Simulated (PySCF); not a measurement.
GeH6OSi. Atoms are numbered in the order given.

```xyz
9

Si    -1.3043    -0.2455    -0.0983
O     -1.8081     1.1102    -0.9420
Ge     1.0382    -0.1637     0.2553
H     -1.9893    -0.3659     1.2261
H     -1.6713    -1.4172    -0.9356
H     -1.5735     1.9651    -0.5674
H      1.4115     1.1371     0.9924
H      1.7994    -0.1772    -1.0806
H      1.5255    -1.3480     1.1075
```
Charge 0, spin multiplicity 1.

The structure is a stationary point at ωB97X-D3(BJ)/def2-SVP. Other conformers were not sampled.

Computed with r2SCAN/def2-TZVPD (PySCF).

Mulliken values depend strongly on the basis, most of all with diffuse functions as here. ESP charges are fitted to the potential on shells at 1.4 to 2.0 van der Waals radii. Atomic charges (e):

```json
[
 {"atom": "Si1", "meta-Löwdin": "0.69", "IAO": "0.78", "ESP fit": "0.46", "Mulliken": "0.35"},
 {"atom": "O2", "meta-Löwdin": "-0.75", "IAO": "-0.80", "ESP fit": "-0.60", "Mulliken": "-0.51"},
 {"atom": "Ge3", "meta-Löwdin": "0.04", "IAO": "0.11", "ESP fit": "-0.10", "Mulliken": "-0.14"},
 {"atom": "H4", "meta-Löwdin": "-0.12", "IAO": "-0.15", "ESP fit": "-0.11", "Mulliken": "-0.05"},
 {"atom": "H5", "meta-Löwdin": "-0.10", "IAO": "-0.12", "ESP fit": "-0.05", "Mulliken": "-0.05"},
 {"atom": "H6", "meta-Löwdin": "0.35", "IAO": "0.37", "ESP fit": "0.40", "Mulliken": "0.31"},
 {"atom": "H7", "meta-Löwdin": "-0.04", "IAO": "-0.07", "ESP fit": "-0.01", "Mulliken": "0.03"},
 {"atom": "H8", "meta-Löwdin": "-0.04", "IAO": "-0.06", "ESP fit": "0.01", "Mulliken": "0.04"},
 {"atom": "H9", "meta-Löwdin": "-0.04", "IAO": "-0.06", "ESP fit": "0.00", "Mulliken": "0.03"}
]
```
